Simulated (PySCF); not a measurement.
PySCF input for C₂H₄NO, SMILES CC([NH])=O, multiplicity 2, PBE/def2-TZVPD. Coordinates come from a ωB97X-D3(BJ)/def2-SVP optimisation. The isomer is the one that the SMILES or the coordinates give; other isomers of the formula were not compared. Other conformers were not sampled.

```python
import numpy as np
from pyscf import gto, scf, dft, lo
from pyscf.data import radii
from pyscf.prop.polarizability import uks as pol

mol = gto.M(
    atom='''
    C    -1.33785562   -0.36287358    0.18513684
    C     0.08649613    0.05876812   -0.06732495
    N     1.05769410   -0.60134726    0.67034142
    O     0.40127314    0.99208393   -0.79326516
    H    -2.01459560    0.19269935   -0.47621377
    H    -1.44578788   -1.44577287    0.01779212
    H    -1.59468899   -0.16869006    1.23781783
    H     1.94918544   -0.48084416    0.16746370
    ''',
    basis='def2-TZVPD',
    charge=0,
    spin=1,
    max_memory=1600,
    verbose=4,
)
mf = dft.UKS(mol, xc='pbe').density_fit(auxbasis='def2-universal-jkfit')
mf.grids.level = 3
mf.conv_tol = 1e-10
mf.max_cycle = 100
mf.kernel()
fine, coarse = mf.grids, dft.Grids(mol).set(level=1).build(with_non0tab=True)
for _ in range(3):  # follow internal instabilities
    mf.grids = coarse
    mo, _, stable, _ = mf.stability(return_status=True, nroots=4)
    mf.grids = fine
    if stable:
        break
    mf.kernel(mf.make_rdm1(mo, mf.mo_occ))
mf.analyze()

# [left out here: the lines that compute and print the populations, bond orders and multipoles]
```

It prints:

```
[...]
spin_pop of  3 O 5dxy     -0.00003
spin_pop of  3 O 5dyz      0.00001
spin_pop of  3 O 5dz^2     0.00003
spin_pop of  3 O 5dxz      0.00002
spin_pop of  3 O 5dx2-y2   -0.00001
spin_pop of  3 O 4f-3     -0.00001
spin_pop of  3 O 4f-2     -0.00001
spin_pop of  3 O 4f-1      0.00001
spin_pop of  3 O 4f+0     -0.00001
spin_pop of  3 O 4f+1     -0.00001
spin_pop of  3 O 4f+2     -0.00001
spin_pop of  3 O 4f+3     -0.00000
spin_pop of  4 H 1s        0.00072
spin_pop of  4 H 2s        0.00001
spin_pop of  4 H 3s        0.00001
spin_pop of  4 H 2px      -0.00000
spin_pop of  4 H 2py       0.00000
spin_pop of  4 H 2pz       0.00005
spin_pop of  4 H 3px       0.00001
spin_pop of  4 H 3py      -0.00001
spin_pop of  4 H 3pz       0.00001
spin_pop of  5 H 1s        0.00327
spin_pop of  5 H 2s        0.00004
spin_pop of  5 H 3s        0.00002
spin_pop of  5 H 2px       0.00014
spin_pop of  5 H 2py       0.00002
spin_pop of  5 H 2pz      -0.00001
spin_pop of  5 H 3px       0.00010
spin_pop of  5 H 3py       0.00001
spin_pop of  5 H 3pz       0.00000
spin_pop of  6 H 1s       -0.00326
spin_pop of  6 H 2s       -0.00004
spin_pop of  6 H 3s        0.00000
spin_pop of  6 H 2px      -0.00004
spin_pop of  6 H 2py      -0.00001
spin_pop of  6 H 2pz      -0.00001
spin_pop of  6 H 3px      -0.00003
spin_pop of  6 H 3py       0.00002
spin_pop of  6 H 3pz      -0.00001
spin_pop of  7 H 1s       -0.01514
spin_pop of  7 H 2s        0.00016
spin_pop of  7 H 3s        0.00007
spin_pop of  7 H 2px       0.00002
spin_pop of  7 H 2py       0.00061
spin_pop of  7 H 2pz      -0.00017
spin_pop of  7 H 3px       0.00003
spin_pop of  7 H 3py       0.00007
spin_pop of  7 H 3pz      -0.00011
 ** Mulliken Spin Density (per atom)  **
spin density of  0 C =      0.00628
spin density of  1 C =     -0.05516
spin density of  2 N =      0.72510
spin density of  3 O =      0.33723
spin density of  4 H =      0.00079
spin density of  5 H =      0.00360
spin density of  6 H =     -0.00338
spin density of  7 H =     -0.01447
 ** Mulliken pop alpha/beta on meta-lowdin orthogonal AOs **
 ** Mulliken pop       alpha | beta **
pop of  0 C 1s        0.99992 | 0.99992
pop of  0 C 2s        0.52191 | 0.52261
pop of  0 C 3s        0.00132 | 0.00133
pop of  0 C 4s        0.00070 | 0.00077
pop of  0 C 5s        0.00012 | 0.00013
pop of  0 C 6s        0.00010 | 0.00010
pop of  0 C 2px       0.52455 | 0.52372
pop of  0 C 2py       0.56794 | 0.56222
pop of  0 C 2pz       0.57311 | 0.57312
pop of  0 C 3px       0.00129 | 0.00127
pop of  0 C 3py       0.00137 | 0.00126
pop of  0 C 3pz       0.00122 | 0.00118
pop of  0 C 4px       0.00044 | 0.00045
pop of  0 C 4py       0.00017 | 0.00016
pop of  0 C 4pz       0.00014 | 0.00014
pop of  0 C 3dxy      0.00046 | 0.00028
pop of  0 C 3dyz      0.00036 | 0.00040
pop of  0 C 3dz^2     0.00057 | 0.00053
pop of  0 C 3dxz      0.00037 | 0.00039
pop of  0 C 3dx2-y2    0.00067 | 0.00063
pop of  0 C 4dxy      0.00038 | 0.00028
pop of  0 C 4dyz      0.00016 | 0.00018
pop of  0 C 4dz^2     0.00023 | 0.00019
pop of  0 C 4dxz      0.00041 | 0.00042
pop of  0 C 4dx2-y2    0.00027 | 0.00028
pop of  0 C 5dxy      0.00031 | 0.00024
pop of  0 C 5dyz      0.00009 | 0.00009
pop of  0 C 5dz^2     0.00012 | 0.00009
pop of  0 C 5dxz      0.00024 | 0.00027
pop of  0 C 5dx2-y2    0.00017 | 0.00018
pop of  0 C 4f-3      0.00034 | 0.00035
pop of  0 C 4f-2      0.00005 | 0.00005
pop of  0 C 4f-1      0.00015 | 0.00015
pop of  0 C 4f+0      0.00030 | 0.00030
pop of  0 C 4f+1      0.00020 | 0.00019
pop of  0 C 4f+2      0.00002 | 0.00003
pop of  0 C 4f+3      0.00011 | 0.00012
pop of  1 C 1s        0.99993 | 0.99993
pop of  1 C 2s        0.45262 | 0.45928
pop of  1 C 3s        0.00358 | 0.00363
pop of  1 C 4s        0.00050 | 0.00048
pop of  1 C 5s        0.00030 | 0.00030
pop of  1 C 6s        0.00012 | 0.00012
pop of  1 C 2px       0.48078 | 0.48915
pop of  1 C 2py       0.41304 | 0.43133
pop of  1 C 2pz       0.39805 | 0.42146
pop of  1 C 3px       0.00261 | 0.00261
pop of  1 C 3py       0.00400 | 0.00349
pop of  1 C 3pz       0.00343 | 0.00340
pop of  1 C 4px       0.00040 | 0.00040
pop of  1 C 4py       0.00046 | 0.00044
pop of  1 C 4pz       0.00036 | 0.00035
pop of  1 C 3dxy      0.00170 | 0.00201
pop of  1 C 3dyz      0.00092 | 0.00104
pop of  1 C 3dz^2     0.00240 | 0.00189
pop of  1 C 3dxz      0.00126 | 0.00078
pop of  1 C 3dx2-y2    0.00182 | 0.00148
pop of  1 C 4dxy      0.00035 | 0.00024
pop of  1 C 4dyz      0.00011 | 0.00010
pop of  1 C 4dz^2     0.00022 | 0.00022
pop of  1 C 4dxz      0.00031 | 0.00031
pop of  1 C 4dx2-y2    0.00027 | 0.00025
pop of  1 C 5dxy      0.00035 | 0.00035
pop of  1 C 5dyz      0.00016 | 0.00018
pop of  1 C 5dz^2     0.00016 | 0.00015
pop of  1 C 5dxz      0.00025 | 0.00029
pop of  1 C 5dx2-y2    0.00023 | 0.00023
pop of  1 C 4f-3      0.00018 | 0.00018
pop of  1 C 4f-2      0.00040 | 0.00039
pop of  1 C 4f-1      0.00029 | 0.00029
pop of  1 C 4f+0      0.00019 | 0.00018
pop of  1 C 4f+1      0.00008 | 0.00007
pop of  1 C 4f+2      0.00036 | 0.00033
pop of  1 C 4f+3      0.00011 | 0.00011
pop of  2 N 1s        0.99994 | 0.99995
pop of  2 N 2s        0.77687 | 0.75442
pop of  2 N 3s        0.00381 | 0.00375
pop of  2 N 4s        0.00068 | 0.00062
pop of  2 N 5s        0.00020 | 0.00020
pop of  2 N 6s        0.00007 | 0.00007
pop of  2 N 2px       0.60154 | 0.57411
pop of  2 N 2py       0.85104 | 0.19316
pop of  2 N 2pz       0.77807 | 0.76240
pop of  2 N 3px       0.00187 | 0.00192
pop of  2 N 3py       0.00288 | 0.00161
pop of  2 N 3pz       0.00234 | 0.00274
pop of  2 N 4px       0.00021 | 0.00021
pop of  2 N 4py       0.00021 | 0.00023
pop of  2 N 4pz       0.00035 | 0.00038
pop of  2 N 3dxy      0.00052 | 0.00063
pop of  2 N 3dyz      0.00167 | 0.00114
pop of  2 N 3dz^2     0.00150 | 0.00095
pop of  2 N 3dxz      0.00158 | 0.00142
pop of  2 N 3dx2-y2    0.00047 | 0.00090
pop of  2 N 4dxy      0.00008 | 0.00008
pop of  2 N 4dyz      0.00026 | 0.00025
pop of  2 N 4dz^2     0.00007 | 0.00006
pop of  2 N 4dxz      0.00007 | 0.00008
pop of  2 N 4dx2-y2    0.00032 | 0.00026
pop of  2 N 5dxy      0.00013 | 0.00010
pop of  2 N 5dyz      0.00015 | 0.00015
pop of  2 N 5dz^2     0.00016 | 0.00017
pop of  2 N 5dxz      0.00015 | 0.00015
pop of  2 N 5dx2-y2    0.00033 | 0.00026
pop of  2 N 4f-3      0.00008 | 0.00008
pop of  2 N 4f-2      0.00005 | 0.00007
pop of  2 N 4f-1      0.00003 | 0.00004
pop of  2 N 4f+0      0.00015 | 0.00009
pop of  2 N 4f+1      0.00002 | 0.00001
pop of  2 N 4f+2      0.00015 | 0.00024
pop of  2 N 4f+3      0.00008 | 0.00013
pop of  3 O 1s        0.99996 | 0.99997
pop of  3 O 2s        0.85421 | 0.85021
pop of  3 O 3s        0.00384 | 0.00401
pop of  3 O 4s        0.00022 | 0.00020
pop of  3 O 5s        0.00021 | 0.00021
pop of  3 O 6s        0.00016 | 0.00014
pop of  3 O 2px       0.91958 | 0.78382
pop of  3 O 2py       0.75693 | 0.74903
pop of  3 O 2pz       0.78769 | 0.59856
pop of  3 O 3px       0.00265 | 0.00290
pop of  3 O 3py       0.00074 | 0.00076
pop of  3 O 3pz       0.00088 | 0.00067
pop of  3 O 4px       0.00016 | 0.00016
pop of  3 O 4py       0.00028 | 0.00021
pop of  3 O 4pz       0.00033 | 0.00034
pop of  3 O 5px       0.00011 | 0.00008
pop of  3 O 5py       0.00029 | 0.00018
pop of  3 O 5pz       0.00022 | 0.00027
pop of  3 O 3dxy      0.00116 | 0.00111
pop of  3 O 3dyz      0.00312 | 0.00296
pop of  3 O 3dz^2     0.00097 | 0.00082
pop of  3 O 3dxz      0.00079 | 0.00075
pop of  3 O 3dx2-y2    0.00139 | 0.00135
pop of  3 O 4dxy      0.00013 | 0.00013
pop of  3 O 4dyz      0.00054 | 0.00053
pop of  3 O 4dz^2     0.00004 | 0.00004
pop of  3 O 4dxz      0.00013 | 0.00008
pop of  3 O 4dx2-y2    0.00011 | 0.00010
pop of  3 O 5dxy      0.00011 | 0.00013
pop of  3 O 5dyz      0.00008 | 0.00007
pop of  3 O 5dz^2     0.00025 | 0.00022
pop of  3 O 5dxz      0.00009 | 0.00007
pop of  3 O 5dx2-y2    0.00014 | 0.00015
pop of  3 O 4f-3      0.00005 | 0.00005
pop of  3 O 4f-2      0.00009 | 0.00010
pop of  3 O 4f-1      0.00009 | 0.00008
pop of  3 O 4f+0      0.00005 | 0.00006
pop of  3 O 4f+1      0.00002 | 0.00002
pop of  3 O 4f+2      0.00013 | 0.00013
pop of  3 O 4f+3      0.00007 | 0.00007
pop of  4 H 1s        0.42695 | 0.42623
pop of  4 H 2s        0.00209 | 0.00208
pop of  4 H 3s        0.00127 | 0.00127
pop of  4 H 2px       0.00030 | 0.00030
pop of  4 H 2py       0.00018 | 0.00018
pop of  4 H 2pz       0.00019 | 0.00014
pop of  4 H 3px       0.00035 | 0.00034
pop of  4 H 3py       0.00030 | 0.00031
pop of  4 H 3pz       0.00022 | 0.00021
pop of  5 H 1s        0.42470 | 0.42143
pop of  5 H 2s        0.00188 | 0.00184
pop of  5 H 3s        0.00124 | 0.00122
pop of  5 H 2px       0.00025 | 0.00011
pop of  5 H 2py       0.00040 | 0.00037
pop of  5 H 2pz       0.00008 | 0.00009
pop of  5 H 3px       0.00051 | 0.00041
pop of  5 H 3py       0.00009 | 0.00008
pop of  5 H 3pz       0.00036 | 0.00035
pop of  6 H 1s        0.41757 | 0.42083
pop of  6 H 2s        0.00189 | 0.00193
pop of  6 H 3s        0.00127 | 0.00127
pop of  6 H 2px       0.00028 | 0.00032
pop of  6 H 2py       0.00008 | 0.00009
pop of  6 H 2pz       0.00037 | 0.00038
pop of  6 H 3px       0.00050 | 0.00053
pop of  6 H 3py       0.00037 | 0.00035
pop of  6 H 3pz       0.00011 | 0.00012
pop of  7 H 1s        0.36677 | 0.38191
pop of  7 H 2s        0.00374 | 0.00358
pop of  7 H 3s        0.00210 | 0.00203
pop of  7 H 2px       0.00059 | 0.00058
pop of  7 H 2py       0.00145 | 0.00084
pop of  7 H 2pz       0.00127 | 0.00145
pop of  7 H 3px       0.00031 | 0.00028
pop of  7 H 3py       0.00067 | 0.00060
pop of  7 H 3pz       0.00062 | 0.00074
In total            16.00000 | 15.00000
 [note: PySCF takes these on meta-Lowdin orbitals]
 ** Mulliken atomic charges   ( Nelec_alpha | Nelec_beta ) **
charge of  0C =     -0.39427  (     3.20028      3.19400 )
charge of  1C =      0.40023  (     2.77231      2.82746 )
charge of  2N =     -0.33112  (     4.02811      3.30301 )
charge of  3O =     -0.33874  (     4.33799      4.00075 )
charge of  4H =      0.13707  (     0.43186      0.43107 )
charge of  5H =      0.14460  (     0.42950      0.42590 )
charge of  6H =      0.15174  (     0.42244      0.42582 )
charge of  7H =      0.23049  (     0.37752      0.39199 )
Dipole moment(X, Y, Z, Debye): -0.98388, -1.25912, -0.01904
Mulliken charges [-0.5087  0.385  -0.3269 -0.3531  0.1819  0.2125  0.1794  0.2299] spin [-0.01   -0.0585  0.7357  0.3398  0.0009  0.0113 -0.0028 -0.0163]
lowdin charges [-0.0275 -0.6342  0.2122  0.1275  0.0831  0.088   0.0881  0.0626] spin [ 0.0113  0.0532  0.6102  0.3015  0.0017  0.0067 -0.0027  0.018 ]
meta_lowdin charges [-0.3943  0.4002 -0.3311 -0.3387  0.1371  0.1446  0.1517  0.2305] spin [ 0.0063 -0.0552  0.7251  0.3372  0.0008  0.0036 -0.0034 -0.0145]
bond order C1-C2: Mayer 0.997, Wiberg (Lowdin) 1.263
bond order C1-N3: Mayer -0.039, Wiberg (Lowdin) 0.300
bond order C2-N3: Mayer 1.184, Wiberg (Lowdin) 1.868
bond order C1-O4: Mayer 0.042, Wiberg (Lowdin) 0.343
bond order C2-O4: Mayer 1.567, Wiberg (Lowdin) 2.642
bond order N3-O4: Mayer 0.337, Wiberg (Lowdin) 0.621
bond order C1-H5: Mayer 1.003, Wiberg (Lowdin) 0.861
bond order C2-H5: Mayer 0.006, Wiberg (Lowdin) 0.166
bond order C1-H6: Mayer 0.913, Wiberg (Lowdin) 0.850
bond order C2-H6: Mayer 0.031, Wiberg (Lowdin) 0.172
bond order H5-H6: Mayer 0.039, Wiberg (Lowdin) 0.109
bond order C1-H7: Mayer 0.931, Wiberg (Lowdin) 0.850
bond order C2-H7: Mayer 0.048, Wiberg (Lowdin) 0.175
bond order H5-H7: Mayer 0.039, Wiberg (Lowdin) 0.108
bond order H6-H7: Mayer 0.039, Wiberg (Lowdin) 0.111
bond order C2-H8: Mayer 0.057, Wiberg (Lowdin) 0.229
bond order N3-H8: Mayer 0.835, Wiberg (Lowdin) 1.034
dipole / D [-0.9839 -1.2591 -0.019 ] traceless quadrupole (Buckingham) / D A [[ 5.5052 -0.5753 -1.4897]
 [-0.5753 -2.2822  3.7367]
 [-1.4897  3.7367 -3.223 ]]
ESP charges [-0.5865  0.7547 -0.5599 -0.4465  0.1718  0.1864  0.1721  0.308 ]
Isotropic polarizability 42.1638637605
Polarizability anisotropy 8.32134622817
 [note: PySCF takes this from the diagonal elements only, so it depends on the orientation; with the off-diagonal elements (xy -2.43, xz 3.01, yz -9.87 bohr^3) the rotation-invariant anisotropy is much larger]
```

The calculation finished and met its thresholds.
